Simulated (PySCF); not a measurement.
Geometry (Å), atoms numbered from 1 in this order:
```xyz
20

O     2.591    0.593    1.853
N     2.652    0.224    0.702
O     3.669    0.019    0.083
C     1.350    0.009   -0.017
C     0.543   -1.066    0.699
C    -0.804   -1.263    0.012
C    -1.578    0.048   -0.085
C    -0.754    1.126   -0.782
C     0.594    1.328   -0.097
H     1.650   -0.330   -1.018
H     0.398   -0.745    1.743
H     1.114   -2.008    0.722
H    -1.389   -2.019    0.558
H    -0.643   -1.669   -1.002
H    -2.531   -0.108   -0.615
H    -1.838    0.392    0.932
H    -1.302    2.080   -0.807
H    -0.589    0.837   -1.836
H     0.449    1.701    0.930
H     1.201    2.074   -0.634
```

All values are calculated (PySCF): σ from GIAO-B3LYP/pcSseg-1, coordinates at the PBE0-D3(BJ)/def2-SVP level. Equivalent nuclei averaged, relativity neglected, isolated molecule, single conformer.

Shifts are taken against calculated references (same method and geometry level): ¹³C, ¹H against TMS; ¹⁷O vs H2O; ¹⁵N against NH3.

```tsv
atoms	nucleus	count	δ (ppm)
N2	¹⁵N	1	433.7
O1	¹⁷O	1	644.3
H10	¹H	1	3.91
C6/C8	¹³C	2	?
H12/H20	¹H	2	1.97
H14/H18	¹H	2	1.21
H15	¹H	1	1.56
H16	¹H	1	?
H11/H19	¹H	2	1.78
C4	¹³C	1	89.2
O3	¹⁷O	1	?
H13/H17	¹H	2	?
C7	¹³C	1	28.4
C5/C9	¹³C	2	34.9
```

Estimate the values marked ?.

Answers


- C6/C8: 28.0 ppm, sp3 CH2 in a ring; saturated and bonded to C and H only
- H13/H17: 1.74 ppm, hydrogen on an sp3 CH2 in a ring; far from electronegative atoms and π systems
- H16: 1.19 ppm, hydrogen on an sp3 CH2 in a ring; far from electronegative atoms and π systems
- O3: 691.1 ppm, oxygen bonded to N

Shifts are as computed. Against solution values, carbons near 30 ppm lie about +2 ppm off and those near 130 ppm about +6 ppm. Of 1211 compounds with measured shifts, 218 miss one by over three times the rms of a fit or turn the order of signals round; such compounds aren't used in these exercises. Unscaled 17O shifts of doubly bonded oxygen tend to come out too high, by tens of ppm or more. Experimental scales use liquid or dissolved standards, which lie at an offset from isolated NH3 (liquid NH3: subtract about 20 ppm) and H2O (liquid H2O: subtract about 36 ppm). Unscaled 15N shifts of sp2 nitrogen come out 20 to 40 ppm too high even then.

The B3LYP/pcSseg-1 NMR shielding run behind this (20 atoms in its input) took 30 s of wall time on one thread of Arm Neoverse V2, with a peak memory of 1.1 GiB. The host was shared with other jobs, which can slow a run.
